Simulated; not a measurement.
Task: All-electron atom: the astatine ion At62+ in [Ar] 3d5. Calculated with a radial shooting solver on a logarithmic mesh with Libxc functionals: scalar-relativistic Kohn-Sham, SCAN, spin-polarised, spherical densities, finite nucleus; open shells are filled with parallel spins first (spin-orbit coupling, left out, can overturn this in heavy ions); meta-GGA in the generalised Kohn-Sham scheme; Fermi nuclear charge, rms radius 5.5391 fm. Some entries of the table are withheld. Estimate them.

| orbital | occ. | eigenvalue (eV) | r(max) (bohr) |
|---|---|---|---|
| 1s up | 1 | -100378.6 | 0.009300 |
| 1s down | 1 | -100377.3 | 0.009300 |
| 2s up | 1 | -21751.15 | (1) |
| 2s down | 1 | -21716.15 | (2) |
| 2p up | 3 | -19157.38 | 0.04543 |
| 2p down | 3 | -19127.65 | 0.04538 |
| 3s up | 1 | (3) | 0.1494 |
| 3s down | 1 | (4) | 0.1497 |
| 3p up | 3 | (5) | 0.1492 |
| 3p down | 3 | (6) | 0.1495 |
| 3d up | 5 | -6777.508 | 0.1201 |

Result: 
(1) 2s up r(max) (bohr): 0.05418
(2) 2s down r(max) (bohr): 0.05415
(3) 3s up eigenvalue (eV): -8176.393
(4) 3s down eigenvalue (eV): -8131.474
(5) 3p up eigenvalue (eV): -7423.273
(6) 3p down eigenvalue (eV): -7378.703

Run time: the run behind this needed 0.14 s of wall time on one thread (processor not recorded).
